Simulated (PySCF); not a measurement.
CH7FO2Si2, SMILES O[Si](O)(F)C[SiH3]. Atoms are numbered in the order given.

```xyz
13

O      1.6181     1.2772     1.0886
Si     0.6483     0.4838    -0.0153
O      1.2591    -1.0480    -0.2027
F      0.7497     1.3239    -1.4235
C     -1.1449     0.3128     0.4432
Si    -1.8920    -1.3972     0.0820
H      1.6195     2.2476     1.0237
H      2.2266    -1.1132    -0.2791
H     -1.2607     0.5199     1.5281
H     -1.7302     1.0824    -0.1025
H     -1.2758    -2.4424     0.9656
H     -3.3740    -1.3599     0.3545
H     -1.6896    -1.7710    -1.3592
```
Charge 0, spin multiplicity 1.

The structure is a stationary point at PBE-D3(BJ)/def2-SVP. This is a generated structure with no PubChem entry under its InChIKey; it may be hypothetical. One conformer was computed; it need not be the lowest.

The numbers are results of PBE0/def2-TZVP (PySCF), not measurements.

ESP charges are fitted to the potential on shells at 1.4 to 2.0 van der Waals radii. Atomic charges (e):

```tsv
atom	meta-Löwdin	IAO	Löwdin	Mulliken	ESP fit
O1	-0.75	-0.80	-0.12	-0.53	-0.69
Si2	1.52	1.66	-0.11	0.80	0.92
O3	-0.75	-0.79	-0.09	-0.52	-0.68
F4	-0.52	-0.55	-0.02	-0.33	-0.35
C5	-0.74	-0.90	-0.50	-0.49	-0.35
Si6	0.48	0.62	0.23	0.15	0.29
H7	0.36	0.38	0.19	0.33	0.41
H8	0.36	0.38	0.19	0.33	0.45
H9	0.15	0.18	0.16	0.15	0.11
H10	0.15	0.18	0.16	0.15	0.11
H11	-0.08	-0.11	-0.03	-0.01	-0.06
H12	-0.10	-0.12	-0.04	-0.03	-0.10
H13	-0.09	-0.11	-0.03	-0.01	-0.06
```

Computed Mayer and Wiberg (Löwdin basis) orders of the bonds:
```tsv
bond	Mayer	Wiberg
O1–Si2	1.21	1.63
Si2–O3	1.22	1.64
Si2–F4	1.08	1.62
Si2–C5	1.01	1.14
C5–Si6	0.97	1.19
O1–H7	0.87	1.01
O3–H8	0.87	1.00
C5–H9	0.91	0.83
C5–H10	0.91	0.83
Si6–H11	0.96	0.96
Si6–H12	0.95	0.95
Si6–H13	0.96	0.95
```
